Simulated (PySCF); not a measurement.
Structure problem from calculated spectra and properties.

Formula: C6H13NO2Si.

| Item | Value |
| --- | --- |
| 1H NMR | chemical shifts (computed TMS as zero) by class: 4.33 (1 H), 3.87 (3 H), 3.37 (1 H), 1.83 (1 H), 1.38 (1 H), 1.10 (3 H), 0.28 (3 H) ppm [GIAO PBE0/pcSseg-1] |
| 13C NMR | chemical shifts (computed TMS as zero) by class: 124.9 (1 C), 66.0 (1 C), 51.1 (1 C), 29.3 (1 C), 13.4 (1 C), -2.0 (1 C) ppm [GIAO PBE0/pcSseg-1] |
| NMR, other nuclei | isotropic shieldings of nuclei other than C and H, by class: -83 (1 N), 283 (1 O), 310 (1 O), 396 (1 Si) ppm [GIAO PBE0/pcSseg-1] |
| Rotational structure | rotational constants A, B, C: 1.534, 0.671, 0.576 GHz [GFN2-xTB] |
| Dipole | 3.45 D [PBE0/pcSseg-1] |

The electronic properties come from PySCF, for the isolated species, density fitting. Levels stand in brackets. Isolated species at its GFN2-xTB geometry (one conformer only). NMR classes are plain means over equivalent atoms (diastereotopic ones count apart unless rotation or inversion swaps them), as if these changed places fast.

Task: Propose a structure and show how it fits.

Result: Numbering: `[CH3:1][CH2:2][CH2:3][O:4][Si@@:5]([CH3:6])([C:7]#[N:8])[O:9][CH3:10]`. Its formula, C6H13NO2Si, gives 2 degrees of unsaturation: 0 rings and 2 π bonds in the structure found. 6 carbons fall into 6 classes; from least to most shielded: cyano carbon [C7] (124.9 ppm), sp3 carbon bound to oxygen [C3] (66.0 ppm), methoxy carbon [C10] (51.1 ppm), chain CH2 carbon [C2] (29.3 ppm), methyl carbon [C1] (13.4 ppm), Si-methyl carbon [C6] (-2.0 ppm). Hydrogen classes from least to most shielded: 1 H on an sp3 carbon bound to oxygen, C3 (4.33 ppm), 3 H on a methoxy carbon, C10 (3.87 ppm), 1 H on an sp3 carbon bound to oxygen, C3 (3.37 ppm), 1 H on a chain CH2 carbon, C2 (1.83 ppm), 1 H on a chain CH2 carbon, C2 (1.38 ppm), 3 H on a methyl carbon, C1 (1.10 ppm, a mean of values up to 1.0 ppm apart in this geometry), 3 H on an Si-methyl carbon, C6 (0.28 ppm). The other shieldings belong to: -83 ppm, cyano nitrogen [N8]; 283 ppm, silyl ether oxygen [O4]; 310 ppm, silyl ether oxygen [O9]; 396 ppm, oxygen-bound silicon [Si5]. The optimised geometry has point group C1 and is an asymmetric top. Structure: `CO[Si@](C)(C#N)OCCC`. Computed isomers that give other values at the same levels: `CC(=O)N[SiH]1CCOCC1` (13C chemical shifts (computed TMS as zero) by class: 178.8 (1 C), 71.2 (2 C), 23.6 (1 C), 17.1 (2 C) ppm); `CC[C@@]1(/C=N/C)CO[SiH2]O1` (13C chemical shifts (computed TMS as zero) by class: 182.1 (1 C), 84.3 (1 C), 79.4 (1 C), 51.2 (1 C), 40.6 (1 C), 10.9 (1 C) ppm); `C/C=C/[Si@@H](NC)OC(C)=O` (13C chemical shifts (computed TMS as zero) by class: 175.3 (1 C), 159.2 (1 C), 133.6 (1 C), 30.0 (1 C), 27.0 (1 C), 24.8 (1 C) ppm). The assignments are read from this structure; whether some other isomer fits the data as well wasn't checked. The mirror image fits equally.

Conformer computed: `[CH3:1][CH2:2][CH2:3][O:4][Si@@:5]([CH3:6])([C:7]#[N:8])[O:9][CH3:10]`: C1–C2–C3–O4 -68°, C2–C3–O4–Si5 159°, C3–O4–Si5–C6 -55°, O4–Si5–O9–C10 -176°.

Run times: 4 timed runs behind this (PBE0/pcSseg-1 NMR shielding; inputs of 23 atoms) needed 57 s to 2.7 min of wall time each, on one thread of Arm Neoverse V2 or Intel Xeon at 2.5 GHz (where recorded). Some hosts were shared, so the times are rough.
